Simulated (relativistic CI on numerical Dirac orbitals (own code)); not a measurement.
**Energy levels of Db LXXXI**

Computed by Dirac-Coulomb-Breit CI, KLI orbitals optimised for each configuration, QED by a radiative potential, unscaled Slater integrals (own radial code, finite nucleus).

Configurations in the expansion (outside the closed core [Ne]): 3s²3p⁶3d⁷, 3s²3p⁵3d⁸, 3s²3p⁴3d⁹, 3s3p⁶3d⁸, 3p⁶3d⁹, 3s3p⁵3d⁹, 3s²3p⁶3d⁶4s, 3s²3p⁶3d⁶4p, 3s²3p⁴3d⁸4s, 3s²3p⁶3d⁶4d, 3s²3p⁵3d⁷4s, 3s²3p⁶3d⁶4f, 3s²3p⁴3d⁸4p, 3s²3p⁶3d⁵4s², 3s²3p⁴3d⁸4d, 3s²3p⁵3d⁷4p, 3s3p⁵3d⁸4s, 3s²3p⁶3d⁵4s4p, 3s²3p⁵3d⁷4d, 3s²3p⁶3d⁵4s4d, 3s²3p⁶3d⁶5s, 3s3p⁵3d⁸4p, 3s²3p⁶3d⁵4p², 3s²3p⁵3d⁶4s², 3s3p⁶3d⁷4s, 3s²3p⁶3d⁶5p, 3s3p⁵3d⁸4d, 3s²3p⁶3d⁶5d, 3s²3p⁶3d⁶5f, 3p⁶3d⁸4s, 3s²3p⁶3d⁶5g, 3s3p⁶3d⁷4p, 3s²3p⁴3d⁷4s², 3p⁶3d⁸4p, 3s3p⁶3d⁶4s², 3s²3p⁵3d⁷5s. Levels of other configurations are missing.

The lowest level is 3s²3p⁶3d⁷ ⁴F9/2, with 51 % of that term; Hund's rules for 3s²3p⁶3d⁷ give ⁴F with J = 9/2, in agreement.

| No. | Configuration | Term | J | E (eV) | % | Landé g |
| --- | --- | --- | --- | --- | --- | --- |
| 1 | 3s²3p⁶3d⁷ | ⁴F | 9/2 | 0.00 | 51 | 1.184 |
| 2 | 3s²3p⁶3d⁷ | ²P | 3/2 | 22.03 | 49 | 1.183 |
| 3 | 3s²3p⁶3d⁷ | ²D | 5/2 | 35.25 | 53 | 1.184 |
| 4 | 3s²3p⁶3d⁷ | ⁴F | 7/2 | 356.76 | 80 | 1.145 |
| 5 | 3s²3p⁶3d⁷ | ⁴F | 9/2 | 364.69 | 42 | 1.102 |
| 6 | 3s²3p⁶3d⁷ | ⁴P | 3/2 | 373.81 | 38 | 1.037 |
| 7 | 3s²3p⁶3d⁷ | ²H | 11/2 | 376.77 | 100 | 1.065 |
| 8 | 3s²3p⁶3d⁷ | ⁴P | 5/2 | 377.63 | 52 | 1.344 |
| 9 | 3s²3p⁶3d⁷ | ²P | 1/2 | 378.31 | 52 | 1.601 |
| 10 | 3s²3p⁶3d⁷ | ²F | 7/2 | 391.51 | 65 | 1.038 |
| 11 | 3s²3p⁶3d⁷ | ²F | 5/2 | 397.19 | 56 | 1.022 |
| 12 | 3s²3p⁶3d⁷ | ²D | 3/2 | 428.67 | 89 | 0.806 |
| 13 | 3s²3p⁶3d⁷ | ⁴F | 5/2 | 723.50 | 71 | 1.059 |
| 14 | 3s²3p⁶3d⁷ | ⁴P | 3/2 | 731.50 | 37 | 1.118 |
| 15 | 3s²3p⁶3d⁷ | ²H | 9/2 | 735.03 | 55 | 0.990 |
| 16 | 3s²3p⁶3d⁷ | ²G | 7/2 | 739.15 | 49 | 1.009 |
| 17 | 3s²3p⁶3d⁷ | ⁴P | 1/2 | 739.81 | 52 | 1.689 |
| 18 | 3s²3p⁶3d⁷ | ²D | 5/2 | 781.43 | 62 | 1.150 |
| 19 | 3p⁵3d⁸(3F) | ⁴G° | 11/2 | 908.33 | 85 | 1.219 |
| 20 | 3p⁵3d⁸(1D) | ²D° | 5/2 | 927.65 | 55 | 1.188 |
| 21 | 3p⁵3d⁸(1D) | ²F° | 7/2 | 929.89 | 52 | 1.215 |
| 22 | 3p⁵3d⁸(3F) | ⁴F° | 9/2 | 937.40 | 56 | 1.199 |
| 23 | 3p⁵3d⁸(1D) | ²P° | 1/2 | 958.54 | 57 | 1.104 |
| 24 | 3p⁵3d⁸(3F) | ²F° | 7/2 | 979.93 | 45 | 1.208 |
| 25 | 3p⁵3d⁸(1S) | ²P° | 3/2 | 983.12 | 61 | 1.253 |
| 26 | 3p⁵3d⁸(3F) | ²D° | 5/2 | 984.55 | 58 | 1.153 |
| 27 | 3p⁵3d⁸(1S) | ²P° | 3/2 | 999.84 | 45 | 1.252 |
| 28 | 3s²3p⁶3d⁷ | ²D | 3/2 | 1100.97 | 48 | 0.789 |
| 29 | 3p⁵3d⁸(3F) | ⁴G° | 9/2 | 1276.19 | 63 | 1.143 |
| 30 | 3p⁵3d⁸(3F) | ⁴F° | 7/2 | 1285.11 | 33 | 1.201 |

Energies count from the lowest computed level; ° marks odd parity. Percentages are summed over parent terms; the parents shown are those of the largest component, closed shells are left out there.

The mean weight of the leading LS term, summed over parents, in these 30 levels is 57 %, and that of the leading jj configuration (from the same eigenvectors) 100 %, so jj coupling describes them better and the LS labels are nominal.

At this charge energies of transitions that change n are usually good to better than 1 %, and those within a shell (Δn = 0) to a few per cent.

LS names give the leading component of a level, which can be under half, so a name can repeat, a term be missing and a line seem to break the LS rules.

Timing: the calculation behind this took 12 s of wall time on one thread (processor not recorded).
